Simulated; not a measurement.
Values are calculated unless marked as measured or tabulated.
Zn3+, 27 electrons, occupied as [Ar] 3d9.

Level of theory: scalar-relativistic Kohn-Sham, PBEsol, spin-polarised, spherical densities, point nucleus; open shells are filled with parallel spins first (a radial shooting solver on a logarithmic mesh with Libxc functionals).

Energy parts (eV):
| part | energy |
|---|---|
| total | -48765.111 |
| kinetic | 49539.409 |
| electron-nucleus | -116435.071 |
| Hartree | 20007.089 |
| exchange-correlation | -1876.538 |

Orbitals (lengths in bohr, moments of r in powers of bohr):
orbital  occ.  eigenvalue (eV)   <1/r>
1s up       1        -9559.713   30.21
1s down     1        -9559.710   30.21
2s up       1        -1200.088   6.580
2s down     1        -1199.394   6.583
2p up       3        -1046.182   6.458
2p down     3        -1045.659   6.460
3s up       1        -171.3068   2.099
3s down     1        -170.0695   2.096
3p up       3        -125.4488   1.950
3p down     3        -124.2326   1.947
3d up       5         -51.2465   1.605
3d down     4         -50.0792   1.597
4s up       0         -35.4534  0.6571
4s down     0         -35.0994  0.6526
4p up       0         -26.4821  0.5588
4p down     0         -26.2182  0.5543

The highest occupied level is 3d down at -50.079 eV. Spin moment in Bohr magnetons: 1. Summed over all electrons, <r^2> = 12.72 bohr^2, which gives a Langevin (diamagnetic) susceptibility term of -10.1 x 10^-6 cm^3/mol. The density falls to 0.001 e/bohr^3 at r = 2.61 bohr. For comparison, the ionisation energy in NIST's Atomic Spectra Database is 59.57 eV (measured). In exact Kohn-Sham theory the highest level is minus the ionisation energy, but local and semilocal functionals leave it too shallow, through self-interaction and a potential that decays too fast; potentials with the right tail come closer.

The calculation behind this took 0.15 s of wall time on one thread (processor not recorded).
